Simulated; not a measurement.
Results of a calculation; reference values are marked as such.
Neutral darmstadtium, 110 electrons, occupied as [Hg] 5f14 6p4 6d9 7s1 7p2 (a chosen configuration; the ground configuration is not known). Code: a radial shooting solver on a logarithmic mesh with Libxc functionals. Model: Dirac Kohn-Sham, PBE, spin-unpolarised, spherical densities, point nucleus; open shells fill j = l - 1/2 first.

Spin-orbit splittings of the eigenvalues, e(l+1/2) - e(l-1/2), with zeta = 2 splitting/(2l+1) and mean radii in bohr:

shell,occ.,splitting (eV),zeta (eV),<r> j=l-1/2,<r> j=l+1/2
2p,6,9833,6556,0.03247,0.04557
3p,6,2369,1579,0.1020,0.1253
3d,10,411.6,164.6,0.1069,0.1133
4p,6,669.7,446.5,0.2322,0.2750
4d,10,109.6,43.83,0.2667,0.2781
4f,14,31.98,9.136,0.2577,0.2631
5p,6,188.5,125.6,0.4788,0.5641
5d,10,26.81,10.72,0.5995,0.6255
5f,14,5.394,1.541,0.7411,0.7590
6p,4,37.89,25.26,1.042,1.275
6d,9,2.935,1.174,1.693,1.824
7p,2,2.669,1.779,3.151,4.560

The calculation behind this took 0.25 s (wall time) on one thread (processor not recorded).
